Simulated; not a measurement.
Neutral copper, configuration [Ar] 3d10 4s1. All-electron calculation, non-relativistic Kohn-Sham, exchange-only LDA, spin-polarised, spherical densities, point nucleus; open shells are filled with parallel spins first. Program: a radial shooting solver on a logarithmic mesh with Libxc functionals.

Unscreened Slater integrals over Kohn-Sham orbitals (eV). They are taken over the spin-up orbitals.

| integral | value |
|---|---|
| F0(3d,3d) | 24.675 |
| F2(3d,3d) | 10.787 |
| F4(3d,3d) | 6.6058 |
| F0(3d,4s) | 10.565 |
| G2(3d,4s) | 1.3099 |
| F0(3d,3p) | 28.069 |
| F2(3d,3p) | 12.747 |
| G1(3d,3p) | 15.723 |
| G3(3d,3p) | 9.4327 |
| F0(3d,3s) | 28.543 |
| G2(3d,3s) | 11.766 |
| F0(4s,4s) | 8.2028 |
| F0(4s,3p) | 10.881 |
| G1(4s,3p) | 0.45801 |
| F0(4s,3s) | 10.905 |
| G0(4s,3s) | 0.32923 |
| F0(3p,3p) | 32.603 |
| F2(3p,3p) | 16.204 |
| F0(3p,3s) | 33.212 |
| G1(3p,3s) | 21.911 |
| F0(3s,3s) | 33.876 |

Timing: the calculation behind this took 0.17 s on one thread (processor not recorded).
